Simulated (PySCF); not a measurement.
PySCF input for Ga(Cl)2(OH)(OH2) (Cl₂GaH₃O₂), SMILES O.[Cl][Ga]([Cl])[OH] (of its parts, which are bonded in the computed structure), neutral, multiplicity 1, PBE/pcSseg-1. The structure is a stationary point at B3LYP-D3(BJ)/def2-SVP. The structure was generated by enumeration; whether it is a known compound was not checked. One conformer was computed; it need not be the lowest.

```python
import numpy as np
from pyscf import gto, scf, dft
from pyscf.prop.nmr import rks as nmr

mol = gto.M(
    atom='''
    Ga   -0.11979544    0.14104676   -0.10044101
    Cl    1.59730292    0.04558664   -1.40442418
    Cl    0.21519259    0.22367439    2.04556217
    O    -1.67814662    0.80584249   -0.72898213
    H    -1.60788972    1.51579152   -1.37842556
    O    -1.10642190   -1.69519913   -0.11590533
    H    -1.96290580   -1.35867748   -0.44629070
    H    -1.25142153   -1.99214798    0.79814127
    ''',
    basis='pcSseg-1',
    charge=0,
    spin=0,
    max_memory=1600,
    verbose=3,
)
mf = dft.RKS(mol, xc='pbe')
mf.grids.level = 3
mf.conv_tol = 1e-10
mf.max_cycle = 100
mf.kernel()
n = nmr.NMR(mf)
n.verbose = 2
n.max_cycle_cphf = 60
sigma = n.kernel()
print('atom   isotropic/ppm   span/ppm')
for i, s in enumerate(sigma):
    w = np.linalg.eigvalsh((s + s.T) / 2)
    print(f'{mol.atom_symbol(i):2s}{i + 1:3d} {w.mean():14.3f} {w[2] - w[0]:11.3f}')
```

Log of the run:

```
converged SCF energy = -2996.61235557958
atom   isotropic/ppm   span/ppm
Ga  1       1431.750     428.341
Cl  2        898.869     257.154
Cl  3        901.895     270.660
O   4        262.710     100.529
H   5         29.531      21.992
O   6        260.515      90.836
H   7         27.375      18.958
H   8         28.448      18.821
```

Self-consistency was reached.
